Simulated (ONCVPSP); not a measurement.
**What one change does to a pseudopotential (Fr (Z = 87), ONCV)**

* Element: francium
* Generator: ONCVPSP 4.0.1
* Type: optimised norm-conserving Vanderbilt (ONCV)
* Functional: LDA (Perdew-Zunger)
* Relativity: scalar-relativistic
* Frozen core: [Xe] 4f14 5d10
* Valence charge: 9
* Reference configuration: 6s2 6p6 7s1
* Partial waves: 6s+7s: rc 2.65 bohr, ncon 4, nbas 8, qcut 4.9 1/bohr, 2 projectors; 6p: rc 2.95 bohr, ncon 3, nbas 6, qcut 5.7 1/bohr, 1 projector; d scattering state at 0.28 Ha: rc 2.90 bohr, ncon 4, nbas 8, qcut 3 1/bohr, 1 projector
* Local potential: polynomial inside 2.30 bohr (lpopt 5, dvloc0 6 Ha)
* Core correction: Teter function fitted to the true core (icmod 2), fcfact 0.7

In the d channel the program set the typed energies aside and used 0.050 Ha.

All-electron outer shells of the reference configuration (LDA (Perdew-Zunger), scalar-relativistic, ld1.x):

| shell | level (eV) | outermost node (bohr) | outermost maximum (bohr) |
| --- | --- | --- | --- |
| 6s | -28.70 | 0.88 | 1.58 |
| 6p | -12.34 | 1.01 | 1.93 |
| 7s | -2.34 | 2.12 | 4.52 |

Change: local potential polynomial inside 2.30 bohr (lpopt 5, dvloc0 8 Ha).

Cutoffs: the cutoffs (Ha) at which the residual kinetic energy of the hardest occupied pseudo-wave falls to 1 and 0.1 mHa per electron; they do not see the model core or the augmentation charge, which bear on the density cutoff. Errors are all-electron minus pseudo energies relative to the spin-unpolarised reference configuration.

Question: Predict the effect on cutoff, ghosts and configuration errors.

Answer: The potential gets neither clearly harder nor softer (7.8 Ha and 9.3 Ha → 7.8 Ha and 9.3 Ha); the errors of the 4 common tests hardly move; the range in which the s phases agree widens (upper end 3.9 → at the end of the scan); the range in which the p phases agree narrows (upper end 4.4 → 0.8); neither file shows a bound ghost.

```csv
quantity,base,changed
"cutoff, loose",7.8 Ha,7.8 Ha
"cutoff, tight",9.3 Ha,9.3 Ha
bound ghosts,none,none
GHOST(+) flags under 300 eV,s at 124.8 eV,none
"error for 6s2 6p6 7s0, meV [ΔE 4.19 eV]",-0.3,-0.3
"error for 6s2 6p6 7s0.5, meV [ΔE 1.63 eV]",-0.1,-0.1
"error for 6s2 6p6 7s0 7p1, meV [ΔE 1.73 eV]",+0.9,-1.1
"error for 6s1 6p6 7s1, meV [ΔE 33.59 eV]",-89,-97
s: phases at 2.70 bohr within 0.05 rad from the reference energy up to (Ha; the scan ends near 5),3.9,to the end of the scan
p: phases at 3.00 bohr within 0.05 rad from the reference energy up to (Ha; the scan ends near 5),4.4,0.8
d: phases at 2.95 bohr within 0.05 rad from the reference energy up to (Ha; the scan ends near 5),1.2,1.3
"rms error of d²Exc/dni dnj with the model core, mHa",0.21,0.21
```

Timing: of two timed runs behind this, the shorter took 5.5 s of wall time and the longer 5.8 s, on one thread (processor not recorded).
